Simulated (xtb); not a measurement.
H$_{2}$Al$_{2}$F$_{4}$, singlet, geometry from GFN2-xTB (such geometries of metal compounds can be far from the true shape); GFN1-xTB with ALPB(toluene) (xtb 6.7.1).

The xtb input:
```
$ xtb mol.xyz --gfn 1 --alpb toluene --json

# file mol.xyz
8

Al     1.26899936     0.00390037     0.00215817
Al    -1.26899936    -0.00390037    -0.00215817
H     -0.00373604     1.21325691     0.00411433
F      2.02790463     0.00134015     1.44625611
F      2.03278201     0.01114068    -1.43935016
H      0.00373604    -1.21325691    -0.00411433
F     -2.03278201    -0.01114068     1.43935016
F     -2.02790463    -0.00134015    -1.44625611
```

The log (banner, timings and long lists left out):

```
   ID    Z sym.   atoms
    1   13 Al     1, 2
    2    1 H      3, 6
    3    9 F      4, 5, 7, 8

           -------------------------------------------------
          |                Calculation Setup                |
           -------------------------------------------------

           -------------------------------------------------
          |                 G F N 1 - x T B                 |
           -------------------------------------------------

      * Solvation model:               ALPB
        Solvent                        toluene
        Parameter file                 internal GFN1-xTB/ALPB
        Dielectric constant                2.3741E+00
        Reference state                gsolv [1 M gas/solution]
        Free energy shift                  3.5550E-03 Eh       2.2308E+00 kcal/mol
        Temperature                        2.9815E+02 K
        Density                            8.6700E-01 kg/L
        Solvent mass                       9.2140E+01 g/mol
        Interaction kernel             P16
        Born radius scaling (c1)           1.4996E+00
        Born radii integrator          GBOBC
        Born offset                        0.0000E+00 a0       0.0000E+00 AA
        H-bond correction              false
        Ion screening                  false
        Surface tension                    1.0000E-05 Eh       1.5569E+01 dyn/cm
        Grid points                               230 per atom

          ...................................................
          :                      SETUP                      :
          :.................................................:
          :  # basis functions                  40          :
          :  # atomic orbitals                  38          :
          :  # shells                           18          :
          :  # electrons                        36          :
          :  # halogen bonds                     0          :
          :  max. iterations                   250          :
          :  Hamiltonian                  GFN1-xTB          :
          :  restarted?                      false          :
          :  GBSA solvation                   true          :
          :  PC potential                    false          :
          :  electronic temp.          300.0000000     K    :
          :  accuracy                    1.0000000          :
          :  -> integral cutoff          0.2500000E+02      :
          :  -> integral neglect         0.1000000E-07      :
          :  -> SCF convergence          0.1000000E-05 Eh   :
          :  -> wf. convergence          0.2000000E-04 e    :
          :  Broyden damping             0.4000000          :
          :  net charge                          0          :
          :  unpaired electrons                  0          :
          ...................................................

 iter      E             dE          RMSdq      gap      omega  full diag
   1    -24.4932507 -0.244933E+02  0.707E+00    4.15       0.0  T
   2    -24.5393709 -0.461202E-01  0.358E+00    3.46       1.0  T
   3    -24.5399431 -0.572247E-03  0.112E+00    3.27       1.0  T
   4    -24.5402436 -0.300503E-03  0.112E-01    3.25       1.0  T
   5    -24.5403094 -0.658166E-04  0.223E-02    3.31       1.6  T
   6    -24.5403148 -0.534765E-05  0.201E-03    3.30      17.6  T
   7    -24.5403148 -0.421243E-07  0.932E-05    3.30     379.4  T
   8    -24.5403148 -0.263967E-11  0.159E-06    3.30   22215.1  T

   *** convergence criteria satisfied after 8 iterations ***

         :::::::::::::::::::::::::::::::::::::::::::::::::::::
         ::                     SUMMARY                     ::
         :::::::::::::::::::::::::::::::::::::::::::::::::::::
         :: total energy             -24.497535652807 Eh    ::
         :: total w/o Gsasa/hb       -24.494099633050 Eh    ::
         :: gradient norm              0.026073886714 Eh/a0 ::
         :: HOMO-LUMO gap              3.302271635550 eV    ::
         ::.................................................::
         :: SCC energy               -24.540314824202 Eh    ::
         :: -> electrostatic           0.089366796474 Eh    ::
         :: -> Gsolv                  -0.005397466486 Eh    ::
         ::    -> Gelec               -0.001961446729 Eh    ::
         ::    -> Gsasa               -0.006990999851 Eh    ::
         ::    -> Ghb                  0.000000000000 Eh    ::
         ::    -> Gshift               0.003554980094 Eh    ::
         :: repulsion energy           0.044809248279 Eh    ::
         :: dispersion energy         -0.002030076883 Eh    ::
         :: halogen bond corr.         0.000000000000 Eh    ::
         :: add. restraining           0.000000000000 Eh    ::
         :: total charge               0.000000000000 e     ::
         :::::::::::::::::::::::::::::::::::::::::::::::::::::

           -------------------------------------------------
          |                Property Printout                |
           -------------------------------------------------

    * Orbital Energies and Occupations

         #    Occupation            Energy/Eh            Energy/eV
      -------------------------------------------------------------
         1        2.0000           -0.8528693             -23.2078
       ...           ...                  ...                  ...
         6        2.0000           -0.5740118             -15.6197
         7        2.0000           -0.5589056             -15.2086
         8        2.0000           -0.5583107             -15.1924
         9        2.0000           -0.5506525             -14.9840
        10        2.0000           -0.5480595             -14.9135
        11        2.0000           -0.5480020             -14.9119
        12        2.0000           -0.5466818             -14.8760
        13        2.0000           -0.5409589             -14.7202
        14        2.0000           -0.5398937             -14.6913
        15        2.0000           -0.5341032             -14.5337
        16        2.0000           -0.5317245             -14.4690
        17        2.0000           -0.5151056             -14.0167
        18        2.0000           -0.4799105             -13.0590 (HOMO)
        19                         -0.3585542              -9.7568 (LUMO)
        20                         -0.2059832              -5.6051
        21                         -0.1310472              -3.5660
        22                         -0.1288540              -3.5063
        23                         -0.1276347              -3.4731
        24                         -0.1140814              -3.1043
        25                         -0.0958069              -2.6070
        26                         -0.0846827              -2.3043
        27                          0.0566372               1.5412
        28                          0.1002553               2.7281
        29                          0.1278749               3.4797
       ...                                ...                  ...
        38                          1.2370713              33.6624
      -------------------------------------------------------------
                  HL-Gap            0.1213562 Eh            3.3023 eV
             Fermi-level           -0.4192324 Eh          -11.4079 eV

  Mulliken/CM5 charges         n(s)   n(p)   n(d)
     1Al    0.70327  0.57413   0.765  1.084  0.448
     2Al    0.70327  0.57413   0.765  1.084  0.448
     3H    -0.07307  0.02612   1.073  0.000  0.000
     4F    -0.31510 -0.30013   1.775  5.540  0.000
     5F    -0.31510 -0.30013   1.775  5.540  0.000
     6H    -0.07307  0.02612   1.073  0.000  0.000
     7F    -0.31510 -0.30013   1.775  5.540  0.000
     8F    -0.31510 -0.30013   1.775  5.540  0.000

Wiberg/Mayer (AO) data.
largest (>0.10) Wiberg bond orders for each atom

 ---------------------------------------------------------------------------
     #   Z sym  total        # sym  WBO       # sym  WBO       # sym  WBO
 ---------------------------------------------------------------------------
     1  13 Al   3.540 --     4 F    1.095     5 F    1.095     3 H    0.447
                             6 H    0.447     2 Al   0.405
     2  13 Al   3.540 --     8 F    1.095     7 F    1.095     6 H    0.447
                             3 H    0.447     1 Al   0.405
     3   1 H    1.001 --     1 Al   0.447     2 Al   0.447
     4   9 F    1.201 --     1 Al   1.095
     5   9 F    1.201 --     1 Al   1.095
     6   1 H    1.001 --     2 Al   0.447     1 Al   0.447
     7   9 F    1.201 --     2 Al   1.095
     8   9 F    1.201 --     2 Al   1.095
 ---------------------------------------------------------------------------

Topologies differ in total number of bonds
Writing topology from bond orders to xtbtopo.mol

 dipole moment from electron density (au)
     X       Y       Z
   0.0000   0.0000  -0.0000  total (Debye):    0.000

           -------------------------------------------------
          | TOTAL ENERGY              -24.497535652807 Eh   |
          | GRADIENT NORM               0.026073886714 Eh/α |
          | HOMO-LUMO GAP               3.302271635550 eV   |
           -------------------------------------------------

normal termination of xtb
```
